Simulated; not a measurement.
Compare A (`CCC1CCCC1`) with its isomer B (`C=C(C)CC(C)C`).

Isolated molecules relaxed with PBE0-D4/def2-TZVP; ΔE leaves out vibrations. CBS: MP2 limit from def2 TZ/QZ plus the TZ coupled-cluster correction, frozen cores. DFT in def2-TZVPP. One conformer a species, not always the lowest.

A:

Z-matrix (Å, degrees):
```
C
C 1 1.520
H 1 1.094 2 111.0
H 1 1.093 2 111.5 3 119.9
H 1 1.092 2 111.4 3 -120.0
C 2 1.518 1 113.8 3 -58.1
H 2 1.096 1 109.4 3 64.1
H 2 1.097 1 109.7 3 -179.9
C 6 1.525 2 114.4 1 178.4
C 6 1.529 2 115.0 1 -63.8
H 6 1.100 2 108.5 1 57.7
C 9 1.528 6 104.2 2 166.5
H 9 1.093 6 113.1 2 -70.2
H 9 1.097 6 108.7 2 48.7
C 10 1.537 6 105.3 2 -161.1
H 10 1.097 6 108.5 2 -43.0
H 10 1.092 6 113.2 2 75.5
H 12 1.093 9 109.7 6 87.8
H 12 1.092 9 112.5 6 -153.6
H 15 1.092 10 111.2 6 139.6
H 15 1.092 10 111.0 6 -102.1
```

B:

```xyz
21

C    -0.573    1.798   -1.532
C    -0.524    1.355   -0.280
C    -0.112    2.237    0.856
C    -0.882   -0.068    0.062
C     0.201   -1.094   -0.292
C    -0.279   -2.498    0.039
C     1.527   -0.797    0.391
H    -0.296    2.815   -1.787
H    -0.895    1.158   -2.347
H     0.724    1.801    1.412
H     0.180    3.231    0.513
H    -0.934    2.347    1.570
H    -1.801   -0.347   -0.463
H    -1.100   -0.147    1.134
H     0.361   -1.030   -1.376
H    -1.216   -2.732   -0.472
H     0.461   -3.249   -0.253
H    -0.451   -2.605    1.115
H     2.277   -1.546    0.126
H     1.917    0.181    0.102
H     1.415   -0.812    1.481
```

(1) Which is lower in electronic energy at CCSD(T)/CBS, and by how much? (Best estimate.)

(2) Give E(B) − E(A) in kcal/mol with ωB97M-V, MP2/def2-TZVPP, CCSD(T)/def2-TZVPP, B2PLYP, CCSD/def2-TZVPP, BLYP-D4, PBE-D4. (Best estimate.)

Largest T1 diagnostic: 0.009.

Results:

(1) The program gave: A, by 12.8 kcal/mol.

(2) Computed: ωB97M-V 13.7, MP2/def2-TZVPP 14.6, CCSD(T)/def2-TZVPP 13.1, B2PLYP 11.4, CCSD/def2-TZVPP 13.7, BLYP-D4 7.2, PBE-D4 13.1. None reverses the order clearly.

In def2-TZVPP, CCSD(T) changes the Hartree–Fock value by +1.8 kcal/mol (the triples alone add −0.6 kcal/mol) and MP2 changes it by +3.3 kcal/mol. From r2SCAN to r2SCAN0 (25 % exact exchange), in def2-TZVPP and without D4, E(B) − E(A) moves by +2.4 kcal/mol.

Wall times of runs on species here (21 atoms): BLYP-D4/def2-TZVPP single point (2 runs), 3.5 to 3.6 s each; PBE-D4/def2-TZVPP single point (2 runs), 4.5 to 4.7 s each; PBE0-D4/def2-TZVPP single point (2 runs), 3.9 to 6 s each; wB97M-V/def2-TZVPP single point (2 runs), 9.5 to 10 s each; CCSD(T)/def2-TZVPP single point (2 runs), 28 to 30 s each; PBE0-D4/def2-TZVP relaxation (2 runs), 25 to 35 s each. They ran on one NVIDIA H100 GPU, with 2 threads of AMD EPYC 7R13. The hosts and some GPUs were shared, so the times are rough. The program was a development build.
